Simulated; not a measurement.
These are the eigenvalues of the occupied orbitals of an atom or ion with whole-number occupations (eV). Method: scalar-relativistic Kohn-Sham, SCAN, spin-polarised, spherical densities, finite nucleus; meta-GGA in the generalised Kohn-Sham scheme; Fermi nuclear charge, rms radius of each element as measured or else 0.836 A^(1/3) + 0.57 fm; computed with a radial shooting solver on a logarithmic mesh with Libxc functionals.

| orbital | eigenvalue |
|---|---|
| 1s down | -105741.1 |
| 1s up | -105741.1 |
| 2s up | -20693.06 |
| 2s down | -20692.61 |
| 2p up | -17674.88 |
| 2p down | -17674.50 |
| 3s up | -6264.618 |
| 3s down | -6257.453 |
| 3p up | -5410.511 |
| 3p down | -5402.654 |
| 3d up | -4620.870 |
| 3d down | -4614.466 |
| 4s up | -2545.300 |
| 4s down | -2534.400 |
| 4p up | -2246.500 |
| 4p down | -2236.304 |
| 4d up | -1937.020 |
| 4d down | -1926.391 |
| 4f up | -1628.250 |

Which element is it, and in what charge state? The configuration may be excited. Open shells, if any, are filled with parallel spins first.

Answer. Z = 88, radium, charge +38: Ra38+ in [Kr] 4d10 4f4. The list shows which subshells hold electrons but not how many an open one holds; the 1s level, -3885.9 hartree, gives Z - s = 88.2 by -(Z - s)^2/2, which with screening and relativity narrows Z to a few neighbours, and the depths of the outer levels then fix element, charge and occupations together.

The calculation behind this needed 0.18 s (wall time) on one thread (processor not recorded).
